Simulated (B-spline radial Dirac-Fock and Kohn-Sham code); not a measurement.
**Ionisation of each subshell: U²⁶⁺**

System: U²⁶⁺ in the configuration [Kr] 4d10 4f14 5s2 5p4; nuclear rms radius 5.8571 fm (A = 238).

Level of theory: Dirac-Fock (average of configuration) total-energy differences with a finite nucleus, the Breit interaction including its frequency dependence, and self-energy and vacuum-polarisation corrections; an atomic code on a B-spline grid. No correlation. Energies are counted from the vacuum level. Not every subshell is listed.

All terms are in eV, carry their sign (relaxation lowers the binding energy) and add up to the binding energy; ⟨r⟩ is the mean radius of the orbital in the initial state.

| subshell | −ε (Koopmans) | relaxation | Gaunt | retardation | QED | binding energy | ⟨r⟩ (bohr) |
| --- | --- | --- | --- | --- | --- | --- | --- |
| K | 117125.4 | -90.38 | -531.36 | 51.34 | -256.12 | 116298.9 | 0.014 |
| L1 | 22615.0 | -49.07 | -64.74 | 5.04 | -42.38 | 22463.9 | 0.057 |
| L2 | 21806.6 | -54.74 | -108.98 | 10.41 | -3.30 | 21650.0 | 0.046 |
| L3 | 17973.5 | -48.85 | -69.20 | 16.43 | -5.52 | 17866.3 | 0.056 |
| M1 | 6285.3 | -23.07 | -13.09 | 1.05 | -9.99 | 6240.2 | 0.147 |
| M2 | 5918.9 | -24.56 | -21.92 | 1.76 | -1.08 | 5873.1 | 0.138 |
| M3 | 5024.7 | -21.49 | -13.54 | 3.38 | -1.48 | 4991.5 | 0.156 |
| M4 | 4447.8 | -24.93 | -10.02 | 1.02 | 0.69 | 4414.6 | 0.135 |
| M5 | 4267.6 | -23.89 | -7.13 | 1.10 | 0.24 | 4237.9 | 0.140 |
| N1 | 2121.0 | -6.08 | -3.31 | 0.29 | -2.68 | 2109.2 | 0.318 |
| N2 | 1953.9 | -6.21 | -5.45 | 0.45 | -0.23 | 1942.4 | 0.317 |
| N4 | 1447.8 | -5.26 | -1.96 | 0.19 | 0.20 | 1441.0 | 0.347 |
| N5 | 1403.2 | -4.87 | -1.26 | 0.22 | 0.09 | 1397.4 | 0.357 |
| N6 | 1054.0 | -5.63 | -0.29 | -0.03 | 0.18 | 1048.2 | 0.342 |
| N7 | 1042.4 | -5.41 | 0.03 | -0.02 | 0.14 | 1037.1 | 0.347 |
| O1 | 923.1 | -0.67 | -1.01 | 0.09 | -0.78 | 920.7 | 0.630 |
| O2,3 | 806.6 | -0.55 | -1.14 | 0.22 | -0.08 | 805.0 | 0.699 |

For the deepest level, K (1s), the Breit terms make up -0.413 % of the binding energy, QED -0.220 % and orbital relaxation -0.078 %.

Spin-orbit splittings: 2p 3783.6 eV, 3p 881.6 eV, 3d 176.7 eV, 4d 43.64 eV, 4f 11.15 eV.

Going to the tabulated ground configuration of the next ion removes an electron from O2,3 (5p), computed at 805.0 eV. NIST lists 800 ± 40 eV as the ionisation energy of this species (theoretical), -5.04 eV from the computed value, within the stated uncertainty.
